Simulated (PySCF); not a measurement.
Isomers of C7H10Ge.

All values: PBE0/pcSseg-1 (PySCF) at PBE0-D3(BJ)/def2-SVP geometries, gas phase, one conformer each. The calculation is non-relativistic, for germanium too.

Problem. Rank by HOMO–LUMO gap, lowest first.
A. `[CH2:1]=[C:2]([CH3:3])[GeH:4]1[CH:5]=[CH:6][CH:7]=[CH:8]1` with C1–C2–Ge4–C5 1°
B. `C=CC#C/C=[C](\C)[GeH3]`
C. `CC#C[C@H]1C=C[CH2][GeH2]1`
D. `CC#CC1=C[CH2][GeH2][CH2]1`

Solution. B (4.81 eV), A (5.28 eV), D (5.98 eV), C (6.99 eV).

All values together:

```json
{"SMILES": "CC#C[C@H]1C=C[CH2][GeH2]1", "μ (D)": "0.39", "HOMO (eV)": "-6.67", "LUMO (eV)": "0.31", "lowest IAO charge (e)": "-0.511 (C)", "highest IAO charge (e)": "+0.639 (Ge)", "lowest Hirshfeld charge (e)": "-0.153 (C)", "highest Hirshfeld charge (e)": "+0.349 (Ge)"}
{"SMILES": "C=[C](C)[GeH]1[CH]=CC=[CH]1", "μ (D)": "0.50", "HOMO (eV)": "-6.69", "LUMO (eV)": "-1.40", "lowest IAO charge (e)": "-0.410 (C)", "highest IAO charge (e)": "+0.759 (Ge)", "lowest Hirshfeld charge (e)": "-0.143 (C)", "highest Hirshfeld charge (e)": "+0.348 (Ge)"}
{"SMILES": "C=CC#C/C=[C](\\C)[GeH3]", "μ (D)": "0.67", "HOMO (eV)": "-6.43", "LUMO (eV)": "-1.62", "lowest IAO charge (e)": "-0.415 (C)", "highest IAO charge (e)": "+0.467 (Ge)", "lowest Hirshfeld charge (e)": "-0.119 (C)", "highest Hirshfeld charge (e)": "+0.297 (Ge)"}
{"SMILES": "CC#CC1=C[CH2][GeH2][CH2]1", "μ (D)": "0.56", "HOMO (eV)": "-6.37", "LUMO (eV)": "-0.39", "lowest IAO charge (e)": "-0.510 (C)", "highest IAO charge (e)": "+0.624 (Ge)", "lowest Hirshfeld charge (e)": "-0.153 (C)", "highest Hirshfeld charge (e)": "+0.342 (Ge)"}
```

Conformers: `[CH2:1]=[C:2]([CH3:3])[GeH:4]1[CH:5]=[CH:6][CH:7]=[CH:8]1` with C1–C2–Ge4–C5 1°.

Time and hardware: 4 timed runs behind this (PBE0/pcSseg-1 NMR shielding; inputs of 18 atoms) took 32 to 74 s of wall time each, on one thread of various Arm Neoverse processors (where recorded). Some hosts were shared with other jobs.
